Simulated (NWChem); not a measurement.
|  | SMILES | formula | geometry optimised at |
|---|---|---|---|
| A | [C](Cl)F | CClF, singlet | PBE0/def2-SVP |
| B | Cl[SiH3] | SiH3Cl | PBE0/def2-SVP |
| C | [SiH3]Br | SiH3Br | PBE0/def2-SVP |
| D | Cl[Si]F | SiClF, singlet | PBE0/def2-SVP |

Task: Rank by solvation free energy in water, lowest first, as NWChem gives it at PBE0/def2-SVP with SMD on gas-phase geometries.

Result: D (-0.8 kcal/mol), C (0.4 kcal/mol), B (1.0 kcal/mol), A (2.9 kcal/mol)
